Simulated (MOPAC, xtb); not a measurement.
Pair of molecules: HF (SMILES F) (first 2 atoms) with C3H6O (SMILES CC(C)=O); geometry from B3LYP-D3(BJ)/def2-TZVP, rigid monomers moved along the line of their centres of mass till H2···O6 is 2.91 Å.
(charge 0, multiplicity 1):
```xyz
12

F      0.54772    -0.26638     0.36995
H     -0.02770    -0.29931     1.12957
C      1.07044     0.06318     4.83782
C     -0.41384    -0.17970     4.86508
C     -1.07797    -0.25094     6.21239
O     -1.06805    -0.31249     3.84520
H      1.26167     1.09286     5.15409
H      1.57692    -0.58632     5.55441
H      1.47238    -0.08330     3.83842
H     -2.15933    -0.26819     6.10266
H     -0.75043    -1.16071     6.72339
H     -0.77169     0.59033     6.83747
```

Interaction energies are E(AB) − E(A) − E(B) at the monomers' geometry in the complex; basis-set methods are counterpoise corrected.

The state that PM6 reach isn't checked.

Codes used: MOPAC for PM6 (differences of heats of formation); xtb for the GFN methods. Values without a source in brackets are computed.

Question: One of these levels gives -2.05 kcal/mol for the interaction energy. Name it.
A. GFN1-xTB
B. PM6
C. GFN2-xTB

Answer: B, PM6. The others give -2.99 (GFN1-xTB), -3.81 (GFN2-xTB)
